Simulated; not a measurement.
Reactions of CH$_{6}$NOSb, SMILES `NC[O][SbH2]`.

Calculated with an electronic-structure code (gas phase, PBE0-D4/def2-TZVP geometries, no zero-point term in ΔE). CBS: MP2 limit from def2 TZ/QZ plus the TZ coupled-cluster correction, frozen cores. This one scheme is used for every species. DFT in def2-TZVPP. Elements past krypton have def2 core potentials. For Sb, Se outer-core shells are correlated without core-valence functions, which leaves a few kJ/mol of doubt a bond. Scalar relativity is left out up to krypton. One conformer a species, not always the lowest.

| reaction | CCSD(T)/CBS(def2) (kcal/mol) |
| --- | --- |
| `NC[O][SbH2]` + `[SiH3]O[SiH3]` → `[SiH3][O][SbH2]` + `NCO[SiH3]` | ? |
| `NC[O][SbH2]` + `C[SeH]` → `C[Se]CN` + `[OH][SbH2]` | ? |
| `NC[O][SbH2]` + `CBO` → `CBOCN` + `[OH][SbH2]` | 3.9 |
| `NC[O][SbH2]` + `CC(C)BN` → `C[CH](C)[SbH2]` + `NBOCN` | -20.7 |
| `NC[O][SbH2]` + CH₄ → `[SbH3]` + `COCN` | 22.7 |
| `NC[O][SbH2]` + `B[SiH2]CS` → `SC[SiH2][SbH2]` + `BOCN` | -51.3 |

(1) Fill in the missing values. (Best estimate.)

Largest T1 diagnostic: 0.014, for `[OH][SbH2]`.

Answers

(1) The program gave: `NC[O][SbH2]` + `[SiH3]O[SiH3]` → `[SiH3][O][SbH2]` + `NCO[SiH3]`: +2.9 kcal/mol; `NC[O][SbH2]` + `C[SeH]` → `C[Se]CN` + `[OH][SbH2]`: -5.5 kcal/mol.

Wall times of runs on species here (4 to 15 atoms): PBE0-D4/def2-TZVPP single point (18 runs), 0.25 to 6 s each; PBE0-D4/def2-TZVP vibrational analysis (14 runs), 1.7 s to 3.8 min each. They ran on 2 to 4 threads of various AMD EPYC and Arm Neoverse processors (where recorded). Some hosts were shared with other jobs. The program was a development build.
